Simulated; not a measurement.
Q: These are the eigenvalues of the occupied orbitals of an atom or ion with whole-number occupations (eV). All-electron calculation, scalar-relativistic Kohn-Sham, r2SCAN, spin-unpolarised, spherical densities, finite nucleus; meta-GGA in the generalised Kohn-Sham scheme; Fermi nuclear charge, rms radius of each element as measured or else 0.836 A^(1/3) + 0.57 fm. Program: a radial shooting solver on a logarithmic mesh with Libxc functionals.

1s: -139265.9
2s: -26944.89
2p: -21781.81
3s: -7072.717
3p: -5659.367
3d: -4565.608
4s: -1980.372
4p: -1518.701
4d: -1099.819
4f: -674.3566
5s: -552.0471
5p: -404.4248
5d: -259.7103
6p: -130.6109
5f: -123.4011

Which element is it, and in what charge state? The configuration may be excited.

A: Z = 99, einsteinium, charge +8: Es8+ in [Xe] 4f14 5d10 5f7 6p6. The list shows which subshells hold electrons but not how many an open one holds; the 1s level, -5117.9 hartree, gives Z - s = 101.2 by -(Z - s)^2/2, which with screening and relativity narrows Z to a few neighbours, and the depths of the outer levels then fix element, charge and occupations together.

Timing: the run behind this took 0.14 s (wall time) on one thread (processor not recorded).
